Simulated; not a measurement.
Consider the ligand exchange at a Zn–C bond: `C/C(F)=[CH]\[ZnH]` + CH₃NH₂ → `C[NH][ZnH]` + `C=C(C)F`.

Program: an electronic-structure code. Geometries: PBE0-D4/def2-TZVP. ΔE: electronic, gas phase. CCSD(T)/CBS is the MP2 limit (def2-TZVPP, def2-QZVPP) plus CCSD(T) − MP2 in def2-TZVPP, frozen cores. Scalar relativity is left out up to krypton.

`C/C(F)=[CH]\[ZnH]`:

Cartesian coordinates in Å:
```
C 0.984 0.257 0.899
C 0.271 -0.788 0.124
F 0.794 -2.007 0.406
C -0.731 -0.681 -0.739
Zn -1.559 0.977 -1.225
H 0.585 1.250 0.690
H 0.894 0.061 1.972
H 2.050 0.249 0.656
H -1.065 -1.624 -1.167
H -2.223 2.307 -1.615
```

CH₃NH₂:

```xyz
7

C    -0.352   -0.271    0.354
N     0.460    0.685   -0.378
H    -0.282   -1.312    0.006
H    -1.401    0.028    0.299
H    -0.071   -0.253    1.409
H     0.208    0.692   -1.358
H     1.439    0.432   -0.331
```

`C[NH][ZnH]`:

Cartesian coordinates in Å:
```
C 0.477 0.937 0.272
N -0.311 -0.264 0.415
Zn -0.648 -1.538 -0.824
H 1.335 0.966 0.959
H 0.887 1.011 -0.739
H -0.107 1.852 0.440
H -0.699 -0.352 1.341
H -0.934 -2.612 -1.864
```

`C=C(C)F`:

Cartesian coordinates in Å:
```
C -0.895 0.431 1.002
C -0.107 0.465 -0.058
C 0.695 -0.629 -0.652
F 0.035 1.618 -0.740
H -1.426 1.315 1.328
H -1.015 -0.488 1.556
H 0.392 -0.800 -1.689
H 1.755 -0.361 -0.660
H 0.566 -1.551 -0.087
```

| species | SCS-MP2/def2-TZVPP energy (Eh) |
| --- | --- |
| `C/C(F)=[CH]\[ZnH]` | -1994.99229 |
| CH₃NH₂ | -95.66487 |
| `C[NH][ZnH]` | -1873.90070 |
| `C=C(C)F` | -216.76215 |

Work out ΔE.

ΔE = (-1873.90070) + (-216.76215) − (-1994.99229) − (-95.66487) = -0.00569 Eh = -0.15 eV. CCSD(T)/CBS gives -0.15 eV.

Largest T1 diagnostic among the species: 0.015.

In def2-TZVPP, CCSD(T) changes the Hartree–Fock value by +0.04 eV (the triples alone add +0.02 eV) and MP2 changes it by +0.04 eV.

Wall-clock times of runs on species here (7 to 10 atoms): PBE0-D4/def2-TZVPP single point (4 runs), 1.1 to 4.1 s each; MP2/def2-QZVPP single point (2 runs), 4.9 to 9.5 s each; PBE0-D4/def2-TZVP relaxation (4 runs), 4.4 to 33 s each; CCSD(T)/def2-TZVPP single point (2 runs), 7 to 37 s each; PBE0-D4/def2-TZVP vibrational analysis (3 runs), 25 to 59 s each. They ran on 2 to 4 threads of Arm Neoverse V1 or Intel Xeon Platinum 8581C (where recorded). Some hosts were shared with other jobs. The program was a development build.
